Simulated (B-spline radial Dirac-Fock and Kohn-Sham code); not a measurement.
**The No atom: differential elastic cross section for electrons at 20 keV**

Calculated with a radial atomic solver, using relativistic (Dirac) partial waves in the static field of the Dirac-Fock atom with Furness-McCarthy exchange, without polarisation or absorption potentials.

```tsv
θ (°)	dσ/dΩ (a₀²/sr)	Sherman function
0	579	0.000
1	310	0.000
2	125	0.000
3	59.7	0.000
5	16.6	0.000
7	6.12	0.000
10	2.12	0.001
15	0.641	0.006
20	0.264	0.009
25	0.137	0.003
30	0.0817	-0.015
40	0.0367	-0.054
50	0.0197	-0.035
60	0.0115	0.072
70	0.00708	0.220
80	0.00455	0.312
90	0.00317	0.228
100	0.00261	-0.064
110	0.00263	-0.368
120	0.00307	-0.497
130	0.00375	-0.476
140	0.00451	-0.390
150	0.00524	-0.288
160	0.00583	-0.187
170	0.00622	-0.092
180	0.00635	0.000
```

The total elastic cross section is 2.62 a₀², the first transport cross section 0.0839 a₀² and the second, weighted with (3/2) sin²θ, 0.140 a₀². The mean deflection is ⟨1 − cos θ⟩ = 0.0320, and 0.87 % of the collisions scatter beyond 90°.

On this grid of angles the cross section has a minimum near 100°.
